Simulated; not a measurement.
Reactions of CH$_{5}$NSSn, SMILES `N=C[S][SnH3]`.

Program: an electronic-structure code. Geometries: PBE0-D4/def2-TZVP. ΔE: electronic, gas phase. CBS: MP2 limit from def2 TZ/QZ plus the TZ coupled-cluster correction, frozen cores. This one scheme is used for every species. Double bonds are as drawn, so ΔE can hold a change between cis and trans. def2 core potentials past Kr. For Ga, Sn outer-core shells are correlated without core-valence functions, which leaves a few kJ/mol of doubt a bond. Scalar relativity is left out up to krypton. Each species was taken in one conformer, which may not be the lowest. Close contacts that the SMILES don't draw, and that count in the energies: Al···S 2.49 Å in `CSC[CH2][AlH2]`; Al···S 2.51 Å in `N=CS[CH2][AlH2]`.

| reaction | CCSD(T)/CBS(def2) (eV) |
| --- | --- |
| `N=C[S][SnH3]` + H₂O → `[OH][SnH3]` + `N=CS` | 0.49 |
| `N=C[S][SnH3]` + `C[SiH2]C` → `C[SiH](C)[SnH3]` + `N=CS` | 0.33 |
| `N=C[S][SnH3]` + `[CH3][AlH][SiH2]C` → `C[SiH2][AlH][SnH3]` + `CSC=N` | ? |
| `N=C[S][SnH3]` + `F[SiH3]` → `N=C[SiH2]F` + `[SH][SnH3]` | -0.12 |
| `N=C[S][SnH3]` + `OCO` → `OC[O][SnH3]` + `N=CS` | ? |
| `N=C[S][SnH3]` + `CSC[CH2][AlH2]` → `CS[CH2][SnH3]` + `N=CS[CH2][AlH2]` | 1.02 |
| `N=C[S][SnH3]` + `CCO` → `CC[O][SnH3]` + `N=CS` | ? |
| `N=C[S][SnH3]` + HCl → `[Cl][SnH3]` + `N=CS` | -0.33 |
| `N=C[S][SnH3]` + `[AlH2][CH2][GaH2]` → `[GaH2][SnH3]` + `N=CS[CH2][AlH2]` | 0.54 |
| `N=C[S][SnH3]` + `C/C=N\[SiH3]` → `[SiH3]/N=[CH]\[SnH3]` + `CSC=N` | 1.02 |

Task: Fill in the missing values. (Estimate.)

Result: Computed: `N=C[S][SnH3]` + `[CH3][AlH][SiH2]C` → `C[SiH2][AlH][SnH3]` + `CSC=N`: +0.44 eV; `N=C[S][SnH3]` + `OCO` → `OC[O][SnH3]` + `N=CS`: +0.52 eV; `N=C[S][SnH3]` + `CCO` → `CC[O][SnH3]` + `N=CS`: +0.42 eV.

Largest T1 diagnostic: 0.015, for `[SiH3]/N=[CH]\[SnH3]`.

Wall times of runs on species here (2 to 14 atoms): PBE0-D4/def2-TZVP relaxation (25 runs), 0.65 s to 1.8 min each on 2 to 4 threads, plus one NVIDIA H100 GPU for one of the runs; PBE0-D4/def2-TZVP vibrational analysis (15 runs), 0.8 s to 2.9 min each on 2 to 4 threads. They ran on various AMD EPYC, Arm Neoverse and Intel Xeon processors (where recorded). Some hosts and some GPUs were shared, and the program was a development build.
